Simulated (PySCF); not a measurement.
Species: Al12H12N4Si, charge 0, multiplicity 1, gas phase. Level: ωB97X-D3(BJ)/def2-SVP // B3LYP-D3(BJ)/def2-SVP (PySCF).  1 Ha = 27.2114 eV.

Relaxed geometry of the parent:
```xyz
29

Si     0.9943     1.3464     0.3940
Al     0.8262    -0.1910    -1.8540
Al    -0.5135    -1.0035     0.3118
Al    -1.3054     1.1498    -1.0606
Al     0.8221    -0.1826     2.5130
Al    -0.5149     3.4038     0.2784
Al     3.0833     1.1407    -1.0618
Al     0.8582     2.5908    -2.0746
Al     2.1722    -1.0500     0.3368
Al    -1.3562     1.1682     1.6490
Al     0.8264     2.6191     2.7244
Al     2.3700     3.5747     0.3273
Al     3.2206     1.1158     1.8318
N      1.1620    -1.1852    -3.7031
H      1.9489    -1.8307    -3.5830
H      0.3805    -1.6994    -4.1210
H      1.4589    -0.4596    -4.3640
N     -1.6234    -2.8164     0.3949
H     -2.3344    -2.7525     1.1292
H     -2.0958    -3.0407    -0.4853
H     -0.9982    -3.5938     0.6264
N     -3.1176     1.5100    -2.1121
H     -2.9112     2.2377    -2.8036
H     -3.5603     0.7231    -2.5956
H     -3.7913     1.9022    -1.4475
N      0.9638    -1.0788     4.4322
H      0.0964    -0.9905     4.9699
H      1.2486    -2.0626     4.4257
H      1.6895    -0.5452     4.9217
```

| state (all at the geometry of the parent) | total energy (Ha) |
|---|---|
| parent, N electrons | -3424.43685 |
| N − 1 electrons | -3424.25806 |
| N + 1 electrons | -3424.44587 |

The lowest singlet excitation (Tamm–Dancoff, same level and geometry) is 1.86 eV; the HOMO lies at -5.23 eV against the vacuum level. Excitations are Tamm–Dancoff values on a coarser integration grid. The basis has no diffuse functions, so Rydberg states are missing or too high.

### Question
Work out the vertical ionisation energy, the vertical electron affinity and the fundamental gap. How much is the lowest singlet exciton bound, and how far is −ε(HOMO) from the ionisation energy?

### Answer
IE = E(N − 1) − E(N) = 0.17879 Ha = 4.87 eV. EA = E(N) − E(N + 1) = 0.00902 Ha = 0.25 eV. Both are measured against an electron at rest far away. Fundamental gap IE − EA = 4.62 eV. The basis has no diffuse functions, which puts the anion too high, so the affinity is too small and the gap too large. Exciton binding = fundamental gap − S1 = 4.62 − 1.86 = 2.76 eV for the lone molecule; screening in a film lowers it. IE − (−ε(HOMO)) = 4.87 − 5.23 = -0.36 eV, which is zero for the exact functional.
